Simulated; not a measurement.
Compare A (`C[SiH2][O][ZnH]`) with its isomer B (`[SiH3]C[O][ZnH]`).

Isolated molecules relaxed with PBE0-D4/def2-TZVP; ΔE leaves out vibrations. CBS: MP2 limit from def2 TZ/QZ plus the TZ coupled-cluster correction, frozen cores. DFT in def2-TZVPP. B3LYP here is the variant with VWN-RPA as its local correlation; programs differ in this. Scalar relativity is left out up to krypton. One conformer a species, not always the lowest.

Which is lower in electronic energy at CCSD(T)/CBS, and by how much? (Best estimate.)

Computed: A, by 57.6 kcal/mol.

Give E(B) − E(A) in kcal/mol with B3LYP, B2PLYP, HF/def2-TZVPP, CCSD(T)/def2-TZVPP, B3LYP-D4, MP2/def2-TZVPP, ωB97M-V. (Estimate.)

The calculation gave: B3LYP 55.9, B2PLYP 57.5, HF/def2-TZVPP 61.2, CCSD(T)/def2-TZVPP 57.2, B3LYP-D4 55.1, MP2/def2-TZVPP 59.7, ωB97M-V 56.4. None reverses the order clearly.

Largest T1 diagnostic: 0.017.

From PBE to PBE0 (25 % exact exchange), in def2-TZVPP and without D4, E(B) − E(A) moves by +2.9 kcal/mol. The D4 term adds −0.7 kcal/mol with B3LYP and −0.4 kcal/mol with PBE0; it sums over pairs of atoms, weighted by their polarisabilities, and B3LYP, whose exchange is more repulsive, gets the larger term.

Wall-clock times of runs on species here (10 atoms): PBE0-D4/def2-TZVPP single point (2 runs), 3.6 to 4.6 s each on 2 to 4 threads; PBE0-D4/def2-TZVP vibrational analysis, 2.3 min on one NVIDIA H100 GPU, with 2 threads. They ran on AMD EPYC 7R13 or Arm Neoverse V1. The hosts and some GPUs were shared, so the times are rough. The program was a development build.
